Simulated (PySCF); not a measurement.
# From orbital energies to the Hartree-Fock energy

System: Cl, charge -1, singlet. Level: HF/def2-SVP (PySCF). Sums are taken with unrounded values, so a last digit can differ.

Occupied orbital energies (Eh, each doubly occupied): -104.37292, -10.13286, -7.60702, -7.60702, -7.60702, -0.66070, -0.08695, -0.08695, -0.08695. One-electron energy -642.24574 Eh, nuclear repulsion 0.00000 Eh.

Question: Work out the total energy, and say why twice the sum of orbital energies isn't the electronic energy.

Answer: Twice the sum of the occupied levels is -276.49674 Eh. It holds the one-electron energy once and the electron-electron energy twice, since each pair is counted from both sides: 2Σε = E1 + 2 E2. So E2 = (-276.49674 - (-642.24574))/2 = 182.87450 Eh, and E = E1 + E2 + E_nuc = -459.37124 Eh. PySCF's converged energy is -459.37124 Eh.
